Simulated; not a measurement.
Reactions of `[CH3][Al]([CH3])[C]#N`.

Calculated with an electronic-structure code (gas phase, PBE0-D4/def2-TZVP geometries, no zero-point term in ΔE). CCSD(T)/CBS adds triple-zeta CCSD(T) − MP2 to the extrapolated MP2 energy (def2 sets, frozen cores). This one scheme is used for every species. DFT in def2-TZVPP. One conformer a species, not always the lowest.

```tsv
reaction	CCSD(T)/CBS(def2) (kJ/mol)
`[CH3][Al]([CH3])[C]#N` → `N=[CH][Al]1[CH2][CH2]1`	311
`[CH3][Al]([CH3])[C]#N` + H–F → `[CH3][Al]([CH3])[F]` + `C#N`	?
`[CH3][Al]([CH3])[C]#N` + `OB(O)O` → `[CH3][Al]([CH3])[O]B(O)O` + `C#N`	-68
`[CH3][Al]([CH3])[C]#N` + `S[Si]S` → `CS[Si]S` + `[CH3][AlH][C]#N`	58
`[CH3][Al]([CH3])[C]#N` + H–F → `[CH3][Al]([F])[C]#N` + CH₄	-186
`[CH3][Al]([CH3])[C]#N` + `FCSS` → `CSSCF` + `[CH3][AlH][C]#N`	44
`[CH3][Al]([CH3])[C]#N` + `BC` → `B[CH2][Al]([CH3])[CH3]` + `C#N`	?
`[CH3][Al]([CH3])[C]#N` + `C#N` → `[CH3][Al]([C]#N)[C]#N` + CH₄	-67
`[CH3][Al]([CH3])[C]#N` + H₂ → `[CH3][AlH][C]#N` + CH₄	?
`[CH3][Al]([CH3])[C]#N` + `OB(O)S` → `[CH3][Al]([CH3])[S]B(O)O` + `C#N`	-39
```

(1) Fill in the missing values. (Best estimate.)

Largest T1 diagnostic: 0.015, for `S[Si]S`.

Results:

(1) Computed: `[CH3][Al]([CH3])[C]#N` + H–F → `[CH3][Al]([CH3])[F]` + `C#N`: -111.7 kJ/mol; `[CH3][Al]([CH3])[C]#N` + `BC` → `B[CH2][Al]([CH3])[CH3]` + `C#N`: +42.2 kJ/mol; `[CH3][Al]([CH3])[C]#N` + H₂ → `[CH3][AlH][C]#N` + CH₄: -18.0 kJ/mol.

Wall-clock times of runs on species here (2 to 15 atoms): PBE0-D4/def2-TZVPP single point (20 runs), 0.05 to 7 s each on 2 to 4 threads, plus one NVIDIA H100 GPU for 2 of the runs; PBE0-D4/def2-TZVP vibrational analysis (14 runs), 0.15 s to 5.1 min each on 2 to 4 threads. They ran on various AMD EPYC, Arm Neoverse and Intel Xeon processors (where recorded). Some hosts and some GPUs were shared, and the program was a development build.
